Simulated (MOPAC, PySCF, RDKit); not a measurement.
The same groups moved round the core (styrene silyl+vinyl). All species are isolated molecules in the gas phase. One relaxed conformer stands for each flexible species; it need not be the lowest. Strings in code marks are SMILES.

Quantity: electronic energy of isomers of C10H12Si relative to `C=C/C=C/c1ccc([SiH3])cc1` (C–C–C–C torsion 180°, C–C–C–C torsion -2°), in kJ/mol. Semi-empirical values (MOPAC) are differences of heats of formation. Force-field values (RDKit) are differences of steric energies, which aren't made for comparing isomers with other bonds.

Level 1: B3LYP/3-21G // B3LYP-D3(BJ)/def2-SVP (PySCF)
Level 2: AM1 // B3LYP-D3(BJ)/def2-SVP (MOPAC)
Level 3: MMFF94, relaxed from the DFT geometry (RDKit)
Level 4: PM3 // B3LYP-D3(BJ)/def2-SVP (MOPAC)

```tsv
species	level 1	level 2	level 3	level 4
`C=CC(=C)c1cccc([SiH3])c1` (C–C–C–C torsion 171°, C–C–C–C torsion 126°)	19.98	24.58	13.87	15.22
`C=C/C=C(/[SiH3])c1ccccc1` (C–C–C–C torsion -180°, Si–C–C–C torsion -89°)	10.79	7.73	-9.14	7.11
`C=C/C=C\c1ccc([SiH3])cc1` (C–C–C–C torsion 175°, C–C–C–C torsion 148°)	12.56	9.53	10.50	10.28
`C=CC(=C)c1ccccc1[SiH3]` (C–C–C–C torsion -176°, C–C–C–C torsion -110°)	19.29	37.07	-2.66	22.87
`C=CC(=C)c1ccc([SiH3])cc1` (C–C–C–C torsion -170°, C–C–C–C torsion -127°)	19.88	24.83	19.53	15.39
`C=C/C=C/c1cccc([SiH3])c1` (C–C–C–C torsion -180°, C–C–C–C torsion 1°)	0.97	-0.09	-6.07	-0.13
`C=C/C=C\c1cccc([SiH3])c1` (C–C–C–C torsion -175°, C–C–C–C torsion -146°)	13.22	8.99	3.87	9.76
`C=C/C=C/c1ccccc1[SiH3]` (C–C–C–C torsion 180°, C–C–C–C torsion -11°)	5.42	11.31	-11.48	4.60
```
